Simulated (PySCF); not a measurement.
Isomers of C2H12O2Si4, one GFN2-xTB conformer each. Single-point energies are computed at PBE0/pcSseg-1 (PySCF, gas phase, no added dispersion term), electronic only.

Task: Rank them by PBE0/pcSseg-1 energy, lowest first (kJ/mol).
A. `[CH2:1]=[CH:2][Si@H:3]([SiH3:4])[O:5][SiH2:6][O:7][SiH3:8]` with C1–C2–Si3–Si4 -40°, C2–Si3–O5–Si6 -176°, Si3–O5–Si6–O7 -5°, O5–Si6–O7–Si8 13°
B. `[O:1]=[CH:2][CH2:3][O:4][Si:5]([SiH3:6])([SiH3:7])[SiH3:8]` with O1–C2–C3–O4 179°, C2–C3–O4–Si5 -174°
C. `[CH3:1][SiH:2]([CH3:3])[O:4][SiH:5]1[SiH2:6][O:7][SiH2:8]1` with C1–Si2–O4–Si5 -38°, Si2–O4–Si5–Si6 34°

Result: C (0.0), A (84.2), B (409.8).

As drawn, the lowest has a four-membered ring and an Si–C bond, which the highest lacks; the highest has a C=O bond, which the lowest lacks. GFN2-xTB itself gives, in the same order: 59.6, 0.0, 511.2. GFN2-xTB puts C=C[Si@H]([SiH3])O[SiH2]O[SiH3] lowest instead; measured from each level's own lowest isomer, the values differ by up to 101.4 kJ/mol (O=CCO[Si]([SiH3])([SiH3])[SiH3]: 511.2 against 409.8).

Task: Which frontier levels, dipoles and rotational constants go with these structures?

Result: 
| SMILES | HOMO (eV, PBE0/pcSseg-1) | LUMO (eV) | dipole (D) | A, B, C (MHz) |
| --- | --- | --- | --- | --- |
| C[SiH](C)O[SiH]1[SiH2]O[SiH2]1 | -7.39 | -1.20 | 2.31 | 1869, 534.5, 494.2 |
| C=C[Si@H]([SiH3])O[SiH2]O[SiH3] | -7.77 | -0.56 | 0.66 | 1527, 560.4, 448.7 |
| O=CCO[Si]([SiH3])([SiH3])[SiH3] | -7.68 | -1.39 | 2.26 | 965.0, 539.8, 526.4 |

Cost: 3 timed runs behind this (PBE0/pcSseg-1 NMR shielding; inputs of 20 atoms) took 44 s to 3.3 min of wall time each, on one thread of AMD EPYC or Arm Neoverse V2. The hosts were shared with other jobs.
